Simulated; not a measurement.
The hassium ion Hs3+, 105 electrons, occupied as [Rn] 5f14 6d4 7s1 (the NIST ground configuration).

Method: Dirac Kohn-Sham, PBEsol, spin-unpolarised, spherical densities, point nucleus; open shells fill j = l - 1/2 first; computed with a radial shooting solver on a logarithmic mesh with Libxc functionals.

Energy parts (hartree):
| part | energy |
|---|---|
| total | -42953.0981 |
| kinetic | 59986.6901 |
| electron-nucleus | -117668.6683 |
| Hartree | 15372.6321 |
| exchange-correlation | -643.7519 |

Orbitals (lengths in bohr, moments of r in powers of bohr; <r^-3> diverges for s and p1/2):
orbital	occ.	eigenvalue (hartree)	<r^4>	<1/r>	<r^-3>
1s1/2	2	-6411.773	7.722e-08	173.8	-
2s1/2	2	-1280.783	9.528e-06	45.83	-
2p1/2	2	-1239.403	5.142e-06	45.49	-
2p3/2	4	-913.7172	0.00001386	27.52	64310
3s1/2	2	-340.0073	0.0003425	16.13	-
3p1/2	2	-321.6024	0.0002819	15.95	-
3p3/2	4	-243.4766	0.0005766	11.15	17170
3d3/2	4	-217.0405	0.0003498	11.06	3103
3d5/2	6	-203.1485	0.0004211	10.30	2132
4s1/2	2	-95.65049	0.006506	6.858	-
4p1/2	2	-87.07345	0.006384	6.716	-
4p3/2	4	-65.14521	0.01187	5.084	4939
4d3/2	4	-52.44074	0.01142	4.916	867.1
4d5/2	6	-48.78305	0.01331	4.646	575.2
4f5/2	6	-32.06562	0.01130	4.426	154.4
4f7/2	8	-31.00660	0.01213	4.325	140.9
5s1/2	2	-24.55885	0.09782	3.146	-
5p1/2	2	-20.87797	0.1096	3.021	-
5p3/2	4	-14.78842	0.2052	2.388	1362
5d3/2	4	-9.61341	0.2856	2.178	212.3
5d5/2	6	-8.73955	0.3380	2.066	137.6
5f5/2	6	-2.77371	0.9555	1.650	25.08
5f7/2	8	-2.60848	1.068	1.605	22.35
6s1/2	2	-4.98002	1.926	1.357	-
6p1/2	2	-3.75352	2.739	1.234	-
6p3/2	4	-2.61293	6.028	0.9674	238.1
6d3/2	4	-1.28405	19.73	0.7240	22.71
6d5/2	0	-1.19337	24.44	0.6814	14.07
7s1/2	1	-1.21984	55.90	0.5399	-
7p1/2	0	-0.93182	98.54	0.4665	-
7p3/2	0	-0.75991	190.1	0.3895	38.33

The highest occupied level is 7s1/2 at -33.193 eV. For comparison, the ionisation energy in NIST's Atomic Spectra Database is 37.7 eV (semi-empirical). In exact Kohn-Sham theory the highest level is minus the ionisation energy, but local and semilocal functionals leave it too shallow, through self-interaction and a potential that decays too fast; potentials with the right tail come closer. Summed over all electrons, <r^2> = 54.54 bohr^2, which gives a Langevin (diamagnetic) susceptibility term of -43.2 x 10^-6 cm^3/mol. The density falls to 0.001 e/bohr^3 at r = 3.74 bohr.

Beside tabulated values, note that spin-unpolarised runs miss the spin-polarisation part of the exchange energy of open shells.

The calculation behind this needed 0.21 s of wall time on one thread (processor not recorded).
